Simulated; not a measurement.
Geometry (Å), basis cc-pV(Q+d)Z:
```xyz
6

Cl     1.67396     0.34604    -0.06080
C      0.60093    -0.99848    -0.02299
C     -0.72032    -0.91603     0.02537
Cl    -1.61800     0.55147     0.05968
H      1.09110    -1.96073    -0.04189
H     -1.32622    -1.80988     0.04659
```

Output of a run of the program:

```
WARN dft: RAYON_NUM_THREADS=4 ignored (pool sized by the plan → 4); use --threads N
Functional definition: PBE
integrals: 1.04 GiB planned
1787 factors; integrals over basis functions are off by at most 6.0e-4 eV
mean field: 2.37 GiB planned
mean field evaluation 1: about -27130.0080 eV, gradient 6.8e1 eV
mean field evaluation 2: about -27130.0088 eV, gradient 6.8e1 eV
mean field evaluation 4: about -27140.3399 eV, gradient 1.0e1 eV
mean field evaluation 8: about -27140.5380 eV, gradient 3.8e-1 eV
mean field evaluation 16: about -27140.5383 eV, gradient 8.5e-5 eV
mean field -27140.53830192 eV, -997.3963860781 hartree, gradient 1.3e-6 eV, S^2 0.000000; 0 other end points of the search recorded, 0 dependent functions left out
12 core orbitals not correlated
reference -27099.98053701 eV, -995.9059157087 hartree; 12, 12 occupied and 274, 274 virtual orbitals, 1787 factors
Total energy: -27133.93926193 eV, -997.1538758312 hartree
```

Problem. Write an input that produces this run.

Solution. Several could match; the one computed here: 
```yaml
crystal:
  periodic: [false, false, false]
  atoms:
    - {symbol: Cl, position_ang: [1.67396132, 0.34604040, -0.06080254]}
    - {symbol: C, position_ang: [0.60093478, -0.99847587, -0.02298582]}
    - {symbol: C, position_ang: [-0.72031732, -0.91602633, 0.02537229]}
    - {symbol: Cl, position_ang: [-1.61799549, 0.55146701, 0.05968378]}
    - {symbol: H, position_ang: [1.09109596, -1.96072980, -0.04188706]}
    - {symbol: H, position_ang: [-1.32621992, -1.80988304, 0.04658721]}
basis:
  gaussian:
    orbitals: cc-pV_Q+d_Z.json
hamiltonian:
  xc: pbe
magnetization: {spin_polarized: false}
correlation: {method: rpa, electrons: outside_noble_gas}
``` A basis named .json is the Basis Set Exchange file of that set.

Keys are those of the program.
